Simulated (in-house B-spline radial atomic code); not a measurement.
Inner levels of berkelium as electrons are removed. A shift is the extra binding of the orbital against the neutral atom ([Rn] 5f5/2(6) 5f7/2(3) 7s2). The density at the nucleus is averaged over the nuclear charge. Computed with an all-electron radial atomic-structure program (B-spline basis): Dirac-Hartree-Fock, jj configuration that fills j = l - 1/2 first, finite nuclei.

A number in brackets counts the electrons of a j subshell.

```
  ion                    configuration  shift of 2p3/2 (eV)  shift of 3s1/2 (eV)  shift of 2p1/2 (eV)  radius of 2p3/2 (bohr)  radius of 3s1/2 (bohr)  radius of 2p1/2 (bohr)  Σ<r²> (bohr²)  change of density at nucleus (bohr⁻³)
Bk50+               [Kr] 4d10 4f5/2(1)              2413.06              2372.97              2412.72                0.052722                 0.13477                 0.04183         2.2467                               -10806.2
Bk51+                        [Kr] 4d10              2514.65              2473.09               2513.7                0.052724                  0.1347                0.041832         2.1437                               -9653.19
Bk52+           [Kr] 4d3/2(4) 4d5/2(5)              2618.39              2568.05              2619.55                0.052715                 0.13461                0.041828         2.0263                               -8191.42
Bk53+           [Kr] 4d3/2(4) 4d5/2(4)              2723.23              2663.88              2726.56                0.052706                 0.13452                0.041825         1.9113                               -6703.61
Bk54+           [Kr] 4d3/2(4) 4d5/2(3)              2829.19               2760.6              2834.74                0.052697                 0.13443                0.041821         1.7986                               -5189.76
Bk55+           [Kr] 4d3/2(4) 4d5/2(2)              2936.26              2858.19              2944.09                0.052687                 0.13433                0.041817         1.6881                               -3650.08
Bk56+           [Kr] 4d3/2(4) 4d5/2(1)              3044.45              2956.65              3054.61                0.052678                 0.13423                0.041813         1.5798                               -2084.13
Bk57+                    [Kr] 4d3/2(4)              3153.73              3055.98              3166.29                0.052668                 0.13413                0.041809         1.4735                                -492.32
Bk58+                    [Kr] 4d3/2(3)              3268.78              3158.22              3280.67                0.052657                 0.13402                0.041801         1.3735                                1264.72
Bk59+                    [Kr] 4d3/2(2)              3385.01              3261.34              3396.22                0.052646                 0.13391                0.041793         1.2754                                3050.04
Bk60+                    [Kr] 4d3/2(1)              3502.42              3365.34              3512.93                0.052635                  0.1338                0.041785         1.1793                                4863.89
Bk61+                [Ar] 3d10 4s2 4p6              3621.01              3470.22              3630.82                0.052623                 0.13368                0.041776         1.0849                                6706.07
Bk62+  [Ar] 3d10 4s2 4p1/2(2) 4p3/2(3)              3733.86              3570.64              3747.65                0.052615                 0.13359                0.041766        0.98479                                 8779.6
Bk63+  [Ar] 3d10 4s2 4p1/2(2) 4p3/2(2)              3847.61              3671.73              3865.44                0.052605                 0.13351                0.041757        0.88614                                10879.9
Bk64+  [Ar] 3d10 4s2 4p1/2(2) 4p3/2(1)              3962.25              3773.49              3984.19                0.052595                 0.13342                0.041746        0.78895                                13006.9
Bk65+           [Ar] 3d10 4s2 4p1/2(2)              4077.78              3875.91              4103.91                0.052584                 0.13333                0.041736         0.6932                                15160.7
Bk66+           [Ar] 3d10 4s2 4p1/2(1)              4205.81              3987.18              4231.97                0.052566                  0.1332                0.041731        0.61378                                10442.7
```

Timing: 18 timed runs behind this took 0.3 to 2.5 s of wall time each (median 0.52 s), on one thread (processor not recorded).
